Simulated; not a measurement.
## From Zr(CH3)4 to Zr(NH2)4: predicting a member

Gas-phase molecules. On one Zr centre, n of the CH3 ligands are replaced by NH2. The HOMO–LUMO gap y in eV at wB97X-V/def2-TZVPP. Shapes: PBE0-D4/def2-TZVP. Flexible molecules stand in one conformer, not always the lowest. Programs: an electronic-structure code.

| molecule | n | y (eV) |
| --- | --- | --- |
| Zr(CH3)4 | 0 | 11.31 |
| Zr(CH3)2(NH2)2 | 2 | 10.78 |
| Zr(CH3)(NH2)3 | 3 | ? |
| Zr(NH2)4 | 4 | 10.61 |

Fit y = c + s·n to the known rows and predict Zr(CH3)(NH2)3.


1. Means of the 3 rows: n = 2.00000, y = 10.900.
2. Σ(Δn)² = 8, Σ(Δn·Δy) = -1.4, so the slope is -1.4/8 = -0.175.
3. Intercept: 10.900 − (-0.175) × 2.00000 = 11.250. The largest residual of the fit is 0.12.
4. Zr(CH3)(NH2)3: 11.250 + (-0.175) × 3 = 10.72 eV.

The run gave 10.58 eV, so the prediction is off by +0.14 eV, about the largest residual. The step per swap changes from -0.27 to +0.03 eV along the series, so a line misses the bend. Other levels give for Zr(CH3)(NH2)3: B3LYP-D4/def2-TZVPP 6.12; r2SCAN0-D4/def2-TZVPP 7.03; wB97M-V/def2-TZVPP 9.96 eV. Orbital gaps aren't excitation energies, and the LUMO depends on the basis. For atoms past krypton def2 sets carry core potentials with scalar relativity. The series isn't monotonic at this level.

Timing: 16 timed runs behind this (inputs of 13 to 17 atoms) took 2.1 to 32 s of wall time each (median 6.5 s), on 2 to 4 threads of various AMD EPYC and Arm Neoverse processors, plus one NVIDIA H100 GPU for 8 of the runs. The hosts and some GPUs were shared with other jobs. The program was a development build.
